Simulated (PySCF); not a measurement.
**`N#C[SiH2]N[SiH2]O[SiH2][SiH3]`, CH₁₀N₂OSi₄**

Geometry:
| atom | x (Å) | y (Å) | z (Å) |
| --- | --- | --- | --- |
| N1 | -4.688 | 0.295 | -1.381 |
| C2 | -3.830 | -0.349 | -0.977 |
| Si3 | -2.417 | -1.383 | -0.312 |
| N4 | -0.984 | -0.429 | -0.351 |
| Si5 | -0.732 | 1.153 | 0.318 |
| O6 | 0.838 | 1.480 | 0.151 |
| Si7 | 2.431 | 1.171 | 0.301 |
| Si8 | 2.755 | -1.109 | 0.337 |
| H9 | -2.229 | -2.523 | -1.208 |
| H10 | -2.794 | -1.727 | 1.060 |
| H11 | -0.241 | -0.769 | -0.938 |
| H12 | -1.416 | 2.193 | -0.438 |
| H13 | -1.067 | 1.096 | 1.738 |
| H14 | 2.996 | 1.878 | -0.854 |
| H15 | 2.834 | 1.881 | 1.522 |
| H16 | 2.562 | -1.753 | -0.974 |
| H17 | 4.121 | -1.452 | 0.748 |
| H18 | 1.855 | -1.831 | 1.247 |

Computed, not measured: GIAO HF/pcSseg-1 magnetisability, rotational g tensor and spin-rotation constants, non-relativistic, gas phase in PySCF. Geometry: GFN2-xTB.

Task: What are the magnetisability and the molar susceptibility?

Result: Isotropic -1572 × 10⁻³⁰ J/T², or -94.7 × 10⁻⁶ cm³/mol; principal values -1744, -1520, -1452 × 10⁻³⁰ J/T², anisotropy 264 × 10⁻³⁰ J/T² (root of half the summed squared differences of the principal values). The susceptibility is in cgs units.

Task: Split it along the inertial axes a, b, c into diamagnetic and paramagnetic parts about the centre of mass, with the quadrupole moment.

Result: 
| axis | χ (10⁻⁶ cm³/mol) | diamagnetic (10⁻⁶ cm³/mol) | paramagnetic (10⁻⁶ cm³/mol) | summed x² of all electrons (Å²) | quadrupole Θ (D Å) |
| --- | --- | --- | --- | --- | --- |
| a | -103.2 | -773.2 | 670.0 | 632.9 | -16.21 |
| b | -92.2 | -2838.0 | 2745.8 | 146.2 | +7.17 |
| c | -88.6 | -3305.4 | 3216.7 | 36.0 | +9.04 |

Anisotropies 2χaa − χbb − χcc = -25.5 and 2χbb − χaa − χcc = +7.3 × 10⁻⁶ cm³/mol. Θ is traceless in Buckingham's convention.

Task: And the rotational g tensor?

Result: 
| axis | rotational constant (GHz) | g | nuclear part | electronic part |
| --- | --- | --- | --- | --- |
| a | 2.0188 | -0.0418 | 0.5937 | -0.6354 |
| b | 0.4266 | -0.0138 | 0.5365 | -0.5503 |
| c | 0.3647 | -0.0126 | 0.5386 | -0.5512 |

Asymmetric top; isotopes 12C, 1H, 14N, 16O, 28Si; no vibrational averaging.

Cost: the PySCF run behind this (18 atoms in its input) took 30 s of wall time on one thread of Arm Neoverse V1, with a peak memory of 1 GiB. The host was shared, so the time is rough.
